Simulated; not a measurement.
Reactions of `N#CC(C#N)=C(C#N)C#N`.

Program: an electronic-structure code. Geometries: PBE0-D4/def2-TZVP. ΔE: electronic, gas phase. CBS: MP2 limit from def2 TZ/QZ plus the TZ coupled-cluster correction, frozen cores. For Br outer-core shells are correlated without core-valence functions, which leaves a few kJ/mol of doubt a bond. Scalar relativity is left out up to krypton.

```csv
reaction,CCSD(T)/def2-SVP (kJ/mol),CCSD(T)/CBS(def2) (kJ/mol)
`N#CC(C#N)=C(C#N)C#N` + `CBr` → `N#CCBr` + `N#CC=C(C#N)C#N`,-18,-23
`N#CC(C#N)=C(C#N)C#N` + `C[SiH](F)Cl` → `C[Si](F)(Cl)C#N` + `N#CC=C(C#N)C#N`,-77,-91
`N#CC(C#N)=C(C#N)C#N` + `c1cscn1` → `N#Cc1cscn1` + `N#CC=C(C#N)C#N`,-43,-41
`N#CC(C#N)=C(C#N)C#N` + `[SiH3]S` → `N#CS[SiH3]` + `N#CC=C(C#N)C#N`,-5,-18
```

Largest T1 diagnostic: 0.015, for `c1cscn1`.

Wall-clock times of runs on species here: PBE0-D4/def2-TZVP vibrational analysis (10 runs), 26 s to 3.1 min each. They ran on 2 to 4 threads of various AMD EPYC, Arm Neoverse and Intel Xeon processors (where recorded), plus one NVIDIA H100 GPU for 2 of the runs. Some shared hosts and GPUs; development build.
